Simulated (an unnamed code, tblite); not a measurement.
Removing and adding an electron: InH2(NMe2) (C2H8InN). Charge 0, multiplicity 1. Geometry: B3LYP-D4/def2-SVP. The unnamed code, gas phase; energy differences of separate SCF runs; the oxidised species was run as a doublet alone; the reduced species was run as a doublet alone.

Cartesian coordinates in Å:
```
In -1.278 1.216 -1.080
H -0.829 1.401 -2.734
H -2.585 1.850 -0.151
N -0.015 0.004 -0.011
C -0.189 -0.286 1.394
C 1.152 -0.630 -0.580
H -0.289 -1.377 1.584
H -1.092 0.202 1.793
H 0.673 0.060 2.003
H 1.249 -0.398 -1.653
H 2.090 -0.304 -0.083
H 1.114 -1.737 -0.481
```

In the def2 sets In takes a core potential; there is no spin–orbit coupling. The xTB rows come from tblite.

```
            level  −HOMO (eV)  vertical IE (eV)  −LUMO (eV)  vertical EA (eV)  HOMO–LUMO gap (eV)  IE − EA (eV)                       remarks
         GFN2-xTB        9.00             12.38        6.89              4.02                2.11          8.36                             –
 PBE-D4/def2-TZVP        4.79              7.71        1.91                 –                2.88             –                             –
PBE-D4/def2-TZVPD        4.81                 –        1.94             -0.02                2.87             –  HOMO above zero (-1 doublet)
PBE0-D4/def2-TZVP        5.89              7.64        1.25                 –                4.64             –                             –
```

Task: Estimate the rows for GFN1-xTB, r2SCAN-D4/def2-TZVP, r2SCAN-D4/def2-TZVPD, PBE0-D4/def2-TZVPD.

Result: 
```
               level  −HOMO (eV)  vertical IE (eV)  −LUMO (eV)  vertical EA (eV)  HOMO–LUMO gap (eV)  IE − EA (eV)                       remarks
            GFN1-xTB        8.87             12.30        4.81              2.54                4.05          9.76                             –
 r2SCAN-D4/def2-TZVP        4.94              7.58        1.66                 –                3.28             –                             –
r2SCAN-D4/def2-TZVPD        4.95                 –        1.67             -0.01                3.29             –  HOMO above zero (-1 doublet)
  PBE0-D4/def2-TZVPD        5.91                 –        1.27             -0.04                4.63             –  HOMO above zero (-1 doublet)
```

   A HOMO above zero means that the electron is unbound at that level or that self-interaction error raises the level; the energy of removing that electron tells which. Raw xTB energy differences between charge states are shifted by several eV; the methods need an empirical correction for them. A negative affinity means that the extra electron isn't bound; its size then hangs on the basis.

Wall-clock times with 12 atoms in the input: PBE-D4/def2-TZVP single point in the unnamed code (2 runs), 1.8 to 3.1 s each on 4 threads; PBE0-D4/def2-TZVP single point in the unnamed code (2 runs), 2.5 to 5 s each on 4 threads; PBE-D4/def2-TZVPD single point in the unnamed code (2 runs), 2.8 to 6.5 s each on 4 threads; r2SCAN-D4/def2-TZVP single point in the unnamed code (2 runs), 4.3 to 7 s each on 4 threads; PBE0-D4/def2-TZVPD single point in the unnamed code (2 runs), 3.5 to 9.5 s each on 4 threads; r2SCAN-D4/def2-TZVPD single point in the unnamed code (2 runs), 5.5 to 12 s each on 4 threads. They ran on Arm Neoverse V2. The times give a sense of scale, and aren't a controlled comparison. The hosts were shared, and the unnamed code was a development build.
